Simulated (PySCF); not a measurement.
Ga(F)2(OH)(OH2) (F2GaH3O2), SMILES O.[F][Ga]([F])[OH] (of its parts, which are bonded in the computed structure), neutral, multiplicity 1. Atoms are numbered in the order given.

```xyz
8

Ga     0.1689    -0.0648    -0.1258
F      0.9719     1.4431     0.2956
F      0.9911    -1.5388     0.3324
O     -1.0112    -0.0706    -1.4680
H     -0.9314    -0.8127    -2.0744
O     -1.3297     0.3277     1.2294
H     -2.1031     0.4157     0.6486
H     -1.1402     1.2108     1.5821
```

The structure is a stationary point at PBE0-D3(BJ)/def2-SVP. The structure was generated by enumeration; whether it is a known compound was not checked. One conformer was computed; it need not be the lowest.

Method: PySCF with TDDFT-B3LYP/def2-SVPD.

Vertical excitations. Isolated molecule, no solvent.

Computed lowest excited states:
```csv
state,energy (eV),λ (nm),f,main pairs
S1,6.38,194,0.038,HOMO→LUMO 97 %
S2,7.15,173,0.073,HOMO−1→LUMO 96 %
S3,7.68,162,0.008,HOMO→LUMO+1 90 %
S4,7.79,159,0.029,HOMO−2→LUMO 95 %
S5,7.87,158,0.003,HOMO−3→LUMO 94 %
S6,8.04,154,0.069,HOMO−4→LUMO 92 %
S7,8.30,149,0.059,HOMO−5→LUMO 93 %
S8,8.43,147,0.034,"HOMO−1→LUMO+1 56 %, HOMO→LUMO+2 34 %"
S9,8.55,145,0.023,"HOMO→LUMO+2 56 %, HOMO−1→LUMO+1 32 %"
S10,9.00,138,0.020,"HOMO−6→LUMO 72 %, HOMO−2→LUMO+1 16 %"
T1,6.04,205,0,HOMO→LUMO 92 %
T2,6.67,186,0,HOMO−1→LUMO 89 %
T3,7.41,167,0,HOMO→LUMO+1 87 %
T4,7.51,165,0,HOMO−2→LUMO 90 %
```
Triplets are in the Tamm–Dancoff approximation, which puts them higher than full response would, so one can lie above its singlet here.
